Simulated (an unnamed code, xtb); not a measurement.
One start, two levels: [H9Si4]+ (intended: bonds 9 H–Si, 3 Si–Si), reference geometry (rough xTB geometry).

```xyz
13

Si    -1.2135     2.6321    -1.3897
Si    -1.0334     0.4523    -0.5207
Si     1.1003    -0.3829     0.1462
Si     0.9846    -2.3064     1.4855
H     -0.1462     3.2929    -2.1512
H     -2.2233     3.7087    -1.3613
H     -2.0484     0.5589     0.5521
H     -1.7346    -0.2544    -1.6133
H      1.8004    -0.4868    -1.1451
H      1.6869     0.8233     0.7593
H      1.3505    -1.9352     2.8492
H     -0.4050    -2.7762     1.4394
H      1.8816    -3.3261     0.9497
```
Charge +1, spin multiplicity 1.

With GFN2-xTB (xtb) the first stationary point (minimum) lies 0.40 kcal/mol below the start; the intended bonds are there.

Task: What does PBE0/def2-TZVP, restricted as run in the unnamed code give from the same start?

Result: A different structure: the first stationary point (minimum) lies 25.8 kcal/mol below the start; it rearranges (formed Si1–H10); point group C1.
Bond lengths (Å): Si1–Si2 2.316, Si1–H5 1.477, Si1–H6 1.478, Si1–H10 1.675, Si2–Si3 2.334, Si2–H7 1.475, Si2–H8 1.475, Si3–Si4 2.362, Si3–H9 1.484, Si3–H10 1.681, Si4–H11 1.480, Si4–H12 1.480, Si4–H13 1.479; angles (°): Si2–Si1–H5 121.2, Si2–Si1–H6 120.1, Si2–Si1–H10 92.6, H5–Si1–H6 116.8, H5–Si1–H10 96.7, H6–Si1–H10 94.5, Si1–Si2–Si3 70.0, Si1–Si2–H7 113.7, Si1–Si2–H8 114.9, Si3–Si2–H7 115.2, Si3–Si2–H8 114.8, H7–Si2–H8 118.8, Si2–Si3–Si4 125.8, Si2–Si3–H9 111.5 (the first ones only). PBE0: Another start of this set ends 2.43 kcal/mol lower at this level (bonds 10 H–Si, 3 Si–Si; C1). Bonds are judged by distance (1.2 times the sum of covalent radii, 1.32 for bridging hydrogen, 1.5 where pieces are held stiffly; atoms across a flat four-ring of two O, N, S or halogen bridges, and doubly bridged s-block atoms, are not joined).
